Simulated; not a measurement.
CoCl(CO)4 (CoC₄ClO₄), relaxed as a singlet with RKS r2SCAN-D4/def2-SVP, starting from the GFN2-xTB geometry. Force threshold 0.02 eV/Å.

Start:

Cartesian coordinates in Å:
```
Co 0.040 -0.065 -0.063
Cl -0.814 1.314 1.437
C 0.718 -1.172 -1.238
O 1.162 -1.890 -1.999
C -1.582 0.314 -0.845
O -2.614 0.711 -1.096
C 0.026 -1.146 1.417
O -0.094 -1.600 2.450
C 1.281 1.292 -0.114
O 1.876 2.243 0.052
```

| step | energy (eV) | largest force component (eV/Å) | SCF passes |
| --- | --- | --- | --- |
| 1 | -62463.0513 | 1.274 | 31 |
| 2 | -62463.2494 | 0.875 | 29 |
| 3 | -62463.3007 | 0.498 | 22 |
| 4 | -62463.3518 | 0.420 | 31 |
| 5 | -62463.3590 | 0.038 | 22 |
| 6 | -62463.3592 | 0.011 | 25 |

Force components are those of the run's own axes.

End:

Cartesian coordinates in Å:
```
Co -0.0321 0.0517 0.0570
Cl -0.9138 1.4789 1.5992
C 0.6459 -1.0455 -1.1267
O 1.0895 -1.7633 -1.9008
C -1.5908 0.3128 -0.8282
O -2.5937 0.5208 -1.3359
C 0.0173 -1.1302 1.4286
O 0.0210 -1.8274 2.3346
C 1.2810 1.2909 -0.0907
O 2.0757 2.1113 -0.1371
```

By distances, no bond broke or formed. The bond that changes most is Co1–Cl2, from 2.21 to 2.28 Å (atoms count from 1).

No frequencies were taken in this run, so the end may be a saddle point.

It took 21 s on 4 threads of Arm Neoverse V1 on a shared host.
